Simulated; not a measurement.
Reaction (substitution at a C–C bond): `C/C(O)=C\C=S` + HBr → `C/C(O)=C/Br` + `C=S`

Computed with an electronic-structure code on PBE0-D4/def2-TZVP structures; ΔE is electronic, products minus reactants. CCSD(T)/CBS adds triple-zeta CCSD(T) − MP2 to the extrapolated MP2 energy (def2 sets, frozen cores). This one scheme is used for every species. Double bonds are as drawn, so ΔE can hold a change between cis and trans. Functionals use def2-TZVPP. B3LYP here is the variant with VWN-RPA as its local correlation; programs differ in this. For Br outer-core shells are correlated without core-valence functions, which leaves a few kJ/mol of doubt a bond. Scalar relativity is left out up to krypton. Each species was taken in one conformer, which may not be the lowest.

Problem. Is it downhill or uphill in electronic energy at CCSD(T)/CBS, and by how much? (Best estimate.)

Solution. The program gave: Uphill: ΔE = +12.8 kcal/mol.

Problem. What do these levels give: PBE-D4, r2SCAN-D4, B97M-V, PBE0-D4, B3LYP-D4, r2SCANh-D4, PBE-QIDH, PBE, r2SCAN, CCSD(T)/def2-TZVPP, HF/CBS(def2), MP2/CBS(def2)? (Best estimate.)

Solution. The program gave: PBE-D4 17.2, r2SCAN-D4 18.1, B97M-V 18.3, PBE0-D4 16.4, B3LYP-D4 16.1, r2SCANh-D4 17.6, PBE-QIDH 14.8, PBE 16.8, r2SCAN 17.9, CCSD(T)/def2-TZVPP 12.5, HF/CBS(def2) 13.5, MP2/CBS(def2) 13.8 kcal/mol.

Largest T1 diagnostic among the species: 0.017.

From BLYP to BHLYP (50 % exact exchange), in def2-TZVPP and without D4, ΔE moves by −0.9 kcal/mol. Leaving LDA and LC-ωPBE aside and taking each functional with its dispersion term where it has one, the values, not all of them listed here, spread over 5.3 kcal/mol, from ωB97X-V to B97M-V. LDA lies +2.7 kcal/mol from PBE without D4. At CCSD(T), def2-SVP lies +2.2 kcal/mol from the extrapolated value and def2-TZVPP −0.4 kcal/mol.

Wall times of runs on species here (2 to 12 atoms): LC-wPBE/def2-TZVPP single point (4 runs), 0.55 to 3.2 s each; PBE0-D4/def2-TZVPP single point (4 runs), 0.5 to 3.5 s each; r2SCAN-D4/def2-TZVPP single point (4 runs), 1.1 to 5.5 s each; CCSD(T)/def2-SVP single point (4 runs), 0.3 to 10 s each; PBE0-D4/def2-TZVP relaxation (4 runs), 2.5 to 34 s each; CCSD(T)/def2-TZVPP single point (4 runs), 0.89 s to 4.5 min each. They ran on 2 to 4 threads of various AMD EPYC, Arm Neoverse and Intel Xeon processors (where recorded). Some hosts were shared with other jobs. The program was a development build.
